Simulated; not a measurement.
Reactions of `OCC[SiH2]O`.

Isolated molecules relaxed with PBE0-D4/def2-TZVP; ΔE leaves out vibrations. CBS: MP2 limit from def2 TZ/QZ plus the TZ coupled-cluster correction, frozen cores. This one scheme is used for every species. Functionals use def2-TZVPP. For Ge, Se outer-core shells are correlated without core-valence functions, which leaves a few kJ/mol of doubt a bond. Scalar relativity is left out up to krypton. One conformer a species, not always the lowest. Close contacts that the SMILES don't draw, and that count in the energies: Cl···Al 2.60 Å in `[CH3][Al]([OH])[CH2]Cl`.

```tsv
reaction	PBE0-D4 (eV)
`OCC[SiH2]O` + H₂S → `O[SiH2]CS` + CH₃OH	0.27
`OCC[SiH2]O` + H₂Se → `OC[SeH]` + `C[SiH2]O`	0.09
`OCC[SiH2]O` + `C[SeH]` → `C[Se]CO` + `C[SiH2]O`	-0.04
`OCC[SiH2]O` + difluoromethane → `O[SiH2]C(F)F` + ethanol	0.38
`OCC[SiH2]O` + `[CH3][Al]([OH])[CH2]Cl` → `[CH3][Al]([OH])[SiH2]O` + `OCCCCl`	0.49
`OCC[SiH2]O` + `[F][Ge]1([SH])[CH2][O]1` → `OCC[SiH2]S` + `[OH][Ge]1([F])[CH2][O]1`	0.60
```

Give the CCSD(T)/CBS values in the same order. (An estimate is asked.)

The calculation gave: 0.29, 0.12, -0.03, 0.38, 0.58, 0.62 eV.

Largest T1 diagnostic: 0.014, for `[F][Ge]1([SH])[CH2][O]1`.

Wall-clock times of runs on species here (3 to 13 atoms): PBE0-D4/def2-TZVPP single point (18 runs), 0.25 to 4.6 s each; CCSD(T)/def2-TZVPP single point (18 runs), 0.3 s to 3.4 min each. They ran on 2 to 4 threads of various AMD EPYC, Arm Neoverse and Intel Xeon processors (where recorded). Some hosts were shared with other jobs. The program was a development build.
